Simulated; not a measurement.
Reactions of C2H9BSi2, SMILES `C=CB[SiH2][SiH3]`.

Calculated with an electronic-structure code (gas phase, PBE0-D4/def2-TZVP geometries, no zero-point term in ΔE). CCSD(T)/CBS adds triple-zeta CCSD(T) − MP2 to the extrapolated MP2 energy (def2 sets, frozen cores). This one scheme is used for every species. For Ge outer-core shells are correlated without core-valence functions, which leaves a few kJ/mol of doubt a bond. Scalar relativity is left out up to krypton. Each species was taken in one conformer, which may not be the lowest. Close contacts that the SMILES don't draw, and that count in the energies: S···B 2.18 Å in `[SiH3][SiH2]BC=S`.

Problem. Order these by ΔE at CCSD(T)/CBS, lowest first. (Estimate.)
A. `C=CB[SiH2][SiH3]` + `BNC` → `BN(C)[SiH2][SiH3]` + `BC=C`
B. `C=CB[SiH2][SiH3]` + `C=C[SiH3]` → `C=C([SiH3])[SiH2][SiH3]` + `BC=C`
C. `C=CB[SiH2][SiH3]` + `O=CSC=S` → `[SiH3][SiH2]BC=S` + `C=CSC=O`
D. `C=CB[SiH2][SiH3]` + H–F → `FB[SiH2][SiH3]` + `C=C`
E. `C=CB[SiH2][SiH3]` + `OBF` → `FBO[SiH2][SiH3]` + `BC=C`
F. `C=CB[SiH2][SiH3]` + `COC(F)F` → `COB[SiH2][SiH3]` + `C=CC(F)F`
G. `C=CB[SiH2][SiH3]` + `C#[C][GeH3]` → `[SiH3][SiH2][BH][GeH3]` + `C#CC=C`
H. `C=CB[SiH2][SiH3]` + `B[SiH2][SiH3]` → `[SiH3][SiH2][SiH2][SiH3]` + `BBC=C`

Solution. F (-27.2 kcal/mol), D (-24.4 kcal/mol), E (-20.8 kcal/mol), A (-10.2 kcal/mol), H (-6.8 kcal/mol), B (-3.2 kcal/mol), C (+0.6 kcal/mol), G (+11.6 kcal/mol).

Largest T1 diagnostic: 0.020, for `[SiH3][SiH2]BC=S`.

Wall times of runs on species here (2 to 15 atoms): PBE0-D4/def2-TZVP relaxation (23 runs), 0.76 to 78 s each on 2 to 4 threads, plus one NVIDIA H100 GPU for 2 of the runs; PBE0-D4/def2-TZVP vibrational analysis (17 runs), 1.2 s to 4.5 min each on 2 to 4 threads, plus one NVIDIA H100 GPU for one of the runs. They ran on various AMD EPYC and Arm Neoverse processors (where recorded). Some hosts and some GPUs were shared, so the times are rough. The program was a development build.
